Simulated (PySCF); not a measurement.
Job file and geometry (Å, from GFN2-xTB) of an NMR shielding run on SMILES [SiH2]1C[Si@@H](C=O)[GeH2]1, C2H8GeOSi2, GIAO PBE0/pcSseg-1 NMR shielding, non-relativistic, gas phase (PySCF); density fitting, a coarse starting grid and PySCF grid level 2 are the driver's defaults:

```
$ OMP_NUM_THREADS=1 python probes_run.py task.json out

{"job": {"kind": "nmr", "xc": "PBE0", "basis": "pcSseg-1"}, "charge": 0, "multiplicity": 1}
O      1.218645     1.077148     1.657787
C      1.801503     0.180858     1.091648
Si     0.757621    -1.078591     0.105165
C      0.257691    -0.032983    -1.439864
Si    -1.238419     0.987671    -0.770345
Ge    -1.329671    -0.511437     1.065771
H      2.906558     0.131108     1.158270
H      1.563783    -2.274562    -0.182028
H     -0.057741    -0.690329    -2.250429
H      1.062409     0.578840    -1.843159
H     -0.850181     2.360199    -0.453792
H     -2.356409     1.014122    -1.722286
H     -2.396445    -1.600066     1.030688
H     -1.340023    -0.142449     2.530409
```

**Question.** What does the program print?

**Answer.** 
```
coarse grid: 55560 points
cycle   1  E = -2811.1183922501  dE = -8.419e-02  |g| = 1.113e+00  |ddm| = 3.656e+00
cycle   2  E = -2810.6600704750  dE =  4.583e-01  |g| = 1.826e+00  |ddm| = 2.311e+00
cycle   3  E = -2811.2392510355  dE = -5.792e-01  |g| = 4.316e-01  |ddm| = 1.980e+00
cycle   4  E = -2811.2705763524  dE = -3.133e-02  |g| = 9.001e-02  |ddm| = 3.066e-01
cycle   5  E = -2811.2717035725  dE = -1.127e-03  |g| = 2.528e-02  |ddm| = 9.836e-02
cycle   6  E = -2811.2718820982  dE = -1.785e-04  |g| = 8.024e-03  |ddm| = 3.577e-02
cycle   7  E = -2811.2718958057  dE = -1.371e-05  |g| = 2.044e-03  |ddm| = 8.835e-03
cycle   8  E = -2811.2718967937  dE = -9.880e-07  |g| = 4.651e-04  |ddm| = 2.783e-03
final grid: 113496 points
cycle   9  E = -2811.2719084396  dE =  2.159e-08  |g| = 7.828e-04  |ddm| = 2.240e-03
cycle  10  E = -2811.2719080919  dE =  3.477e-07  |g| = 1.592e-03  |ddm| = 1.719e-03
cycle  11  E = -2811.2719085578  dE = -4.659e-07  |g| = 1.216e-04  |ddm| = 1.102e-03
cycle  12  E = -2811.2719085615  dE = -3.696e-09  |g| = 2.034e-05  |ddm| = 1.434e-04
cycle  13  E = -2811.2719085615  dE = -5.002e-11  |g| = 3.465e-06  |ddm| = 1.989e-05
converged SCF energy = -2811.2719085615

GIAO shielding tensors (ppm)
atom      isotropic    diamagn.    paramagn.     s11        s22        s33       span
  0 O     -575.875     402.669    -978.544  -1583.735   -537.161    393.271   1977.006
  1 C      -69.607     254.350    -323.957   -219.566    -88.983     99.729    319.295
  2 Si     374.238     882.067    -507.829    336.233    356.491    429.991     93.758
  3 C      188.595     257.095     -68.499    170.211    194.205    201.369     31.158
  4 Si     395.580     879.160    -483.579    353.284    384.576    448.881     95.598
  5 Ge    1591.086    2759.611   -1168.525   1451.007   1575.453   1746.797    295.790
  6 H       18.846      28.168      -9.322     12.959     19.933     23.646     10.688
  7 H       26.267      29.579      -3.312     22.397     23.944     32.462     10.065
  8 H       31.063      30.955       0.108     26.667     28.267     38.254     11.587
  9 H       31.199      31.176       0.023     26.104     27.839     39.653     13.549
 10 H       27.059      28.519      -1.460     24.270     24.817     32.091      7.821
 11 H       26.922      28.285      -1.363     23.104     24.569     33.093      9.989
 12 H       27.537      30.161      -2.624     21.728     22.514     38.367     16.639
 13 H       27.381      29.983      -2.602     21.141     22.022     38.979     17.838
```

Relativistic effects, spin–orbit coupling among them, are left out; they matter for Ge and for the light atoms bonded to it.

Size and cost of the density-fitted run: 180 basis functions, 27 s wall time on 1 thread of an Arm Neoverse V1, shared host; peak memory 0.88 GiB.
